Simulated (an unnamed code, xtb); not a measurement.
One start, two levels: Ta(O)F3 (intended: SMILES [O]=[Ta]([F])([F])[F]), all coordinates scaled by 0.88.

```xyz
5

Ta    -0.0119    -0.0011    -0.0168
O     -0.8567     0.0476    -1.2514
F      1.0651     1.2028    -0.0602
F      0.7616    -1.4163     0.0497
F     -0.9580     0.1670     1.2788
```
Charge 0, spin multiplicity 1.

With GFN2-xTB in xtb the first stationary point (minimum) lies 67.3 kcal/mol below the start; the intended bonds are there; point group C3v.

Problem. What does PBE-D3(BJ)/def2-TZVP with def2 ECPs, restricted as run in the unnamed code give from the same start?

Solution. The same connectivity: the first stationary point (minimum) lies 188.2 kcal/mol below the start; the intended bonds are there; point group C3v.
Bond lengths (Å): Ta1–O2 1.727, Ta1–F3 1.883, Ta1–F4 1.883, Ta1–F5 1.883; angles (°): O2–Ta1–F3 107.3, O2–Ta1–F4 107.3, O2–Ta1–F5 107.3, F3–Ta1–F4 111.6, F3–Ta1–F5 111.6, F4–Ta1–F5 111.5. Spin–orbit coupling is left out, which matters for heavy atoms. Bonds are judged by distance (1.2 times the sum of covalent radii, 1.32 for bridging hydrogen, 1.5 where pieces are held stiffly; atoms across a flat four-ring of two O, N, S or halogen bridges, and doubly bridged s-block atoms, are not joined).
